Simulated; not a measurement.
Calculated with an electronic-structure code (gas phase, PBE0-D4/def2-TZVP geometries, no zero-point term in ΔE). CCSD(T)/CBS adds triple-zeta CCSD(T) − MP2 to the extrapolated MP2 energy (def2 sets, frozen cores). Functionals use def2-TZVPP. One conformer a species, not always the lowest.

Consider the formal exchange of groups at the Si–O bond: `C[Si](O)(O)O` + `C=NC=N` → `C[SiH](O)O` + `C=NC(=N)O`.

(1) Is it downhill or uphill in electronic energy at CCSD(T)/CBS, and by how much? (An estimate is asked.)

(2) What do these levels give: PBE0-D4, r2SCANh-D4, ωB97X-V, r2SCAN0, CCSD(T)/def2-SVP, MP2/def2-QZVPP? (An estimate is asked.)

Largest T1 diagnostic among the species: 0.015.

Answers

(1) Computed: Uphill: ΔE = +135.4 kJ/mol.

(2) Computed: PBE0-D4 119.4, r2SCANh-D4 124.8, ωB97X-V 122.2, r2SCAN0 126.0, CCSD(T)/def2-SVP 103.5, MP2/def2-QZVPP 137.3 kJ/mol.

From PBE to PBE0 (25 % exact exchange), in def2-TZVPP and without D4, ΔE moves by +5.0 kJ/mol. At CCSD(T), def2-SVP lies −31.9 kJ/mol from the extrapolated value and def2-TZVPP −2.2 kJ/mol. Leaving LDA and LC-ωPBE aside and taking each functional with its dispersion term where it has one, the values, not all of them listed here, spread over 18.1 kJ/mol, from PBE-D4 to BHLYP-D4. LDA lies −8.0 kJ/mol from PBE without D4.

Wall times of runs on species here (8 to 11 atoms): BHLYP-D4/def2-TZVPP single point (4 runs), 1.6 to 3.3 s each; PBE0-D4/def2-TZVP vibrational analysis (4 runs), 68 s to 2.4 min each. They ran on 2 to 4 threads of Arm Neoverse V1 (where recorded). Some hosts were shared, and the program was a development build.
